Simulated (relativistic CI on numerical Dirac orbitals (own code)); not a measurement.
# Calculated levels, Bh⁹⁶⁺

Calculated at this level of theory: Dirac-Coulomb-Breit CI, KLI orbitals optimised for each configuration, QED by a radiative potential, unscaled Slater integrals (own radial code, finite nucleus).

Configurations in the expansion (outside the closed core [Ne]): 3s, 3p, 3d, 4s, 4p, 4d, 4f, 5s, 5p, 5d, 5f, 5g, 6s, 6p, 6d. Levels of other configurations are missing.

The lowest level is 3s 2S_1/2, with 100 % of that term; Hund's rules for 3s give 2S with J = 1/2, in agreement.

| No. | Configuration | Term | J | E (10³ cm⁻¹) | % | Next component (%) | Lifetime (s) | jj configuration (%) |
| --- | --- | --- | --- | --- | --- | --- | --- | --- |
| 1 | 3s | 2S | 1/2 | 0 | 100 |  |  | 3s (100) |
| 2 | 3p | 2P° | 1/2 | 2351 | 100 |  | 1.09e-11 | 3p1/2 (100) |
| 3 | 3p | 2P° | 3/2 | 21565 | 100 |  | 1.19e-14 | 3p3/2 (100) |
| 4 | 3d | 2D | 3/2 | 23940 | 100 |  | 1.61e-14 | 3d3/2 (100) |
| 5 | 3d | 2D | 5/2 | 27621 | 100 |  | 5.35e-13 | 3d5/2 (100) |
| 6 | 4s | 2S | 1/2 | 67532 | 100 |  | 2.05e-15 | 4s (100) |
| 7 | 4p | 2P° | 1/2 | 68478 | 100 |  | 1.73e-15 | 4p1/2 (100) |
| 8 | 4p | 2P° | 3/2 | 76313 | 100 |  | 6.17e-15 | 4p3/2 (100) |
| 9 | 4d | 2D | 3/2 | 77210 | 100 |  | 2.02e-15 | 4d3/2 (100) |
| 10 | 4d | 2D | 5/2 | 78801 | 100 |  | 1.63e-15 | 4d5/2 (100) |
| 11 | 4f | 2F° | 5/2 | 79215 | 100 |  | 7.51e-16 | 4f5/2 (100) |
| 12 | 4f | 2F° | 7/2 | 79918 | 100 |  | 8.03e-16 | 4f7/2 (100) |
| 13 | 5s | 2S | 1/2 | 97048 | 100 |  | 2.71e-15 | 5s (100) |
| 14 | 5p | 2P° | 1/2 | 97513 | 100 |  | 2.25e-15 | 5p1/2 (100) |
| 15 | 5p | 2P° | 3/2 | 101426 | 100 |  | 7.04e-15 | 5p3/2 (100) |
| 16 | 5d | 2D | 3/2 | 101863 | 100 |  | 2.60e-15 | 5d3/2 (100) |
| 17 | 5d | 2D | 5/2 | 102682 | 100 |  | 2.23e-15 | 5d5/2 (100) |
| 18 | 5f | 2F° | 5/2 | 102890 | 100 |  | 1.42e-15 | 5f5/2 (100) |
| 19 | 5f | 2F° | 7/2 | 103252 | 100 |  | 1.53e-15 | 5f7/2 (100) |
| 20 | 5g | 2G | 7/2 | 103279 | 100 |  | 2.52e-15 | 5g7/2 (100) |
| 21 | 5g | 2G | 9/2 | 103491 | 100 |  | 2.59e-15 | 5g9/2 (100) |
| 22 | 6s | 2S | 1/2 | 112465 | 100 |  | 3.94e-15 | 6s (100) |
| 23 | 6p | 2P° | 1/2 | 112726 | 100 |  | 3.25e-15 | 6p1/2 (100) |
| 24 | 6p | 2P° | 3/2 | 114948 | 100 |  | 9.15e-15 | 6p3/2 (100) |
| 25 | 6d | 2D | 3/2 | 115194 | 100 |  | 3.69e-15 | 6d3/2 (100) |
| 26 | 6d | 2D | 5/2 | 115668 | 100 |  | 3.29e-15 | 6d5/2 (100) |

Energies count from the lowest computed level; ° marks odd parity; lifetimes are radiative, by E1, M1, E2, M2 decay to levels of this space only. Filled j subshells are mostly left out of the jj labels.

The mean weight of the leading LS term, summed over parents, in these 26 levels is 100 %, and that of the leading jj configuration (from the same eigenvectors) 100 %.

At this charge energies of transitions that change n are usually good to better than 1 %, and those within a shell (Δn = 0) to a few per cent.

Cost: the calculation behind this took 0.44 s of wall time on one thread (processor not recorded).
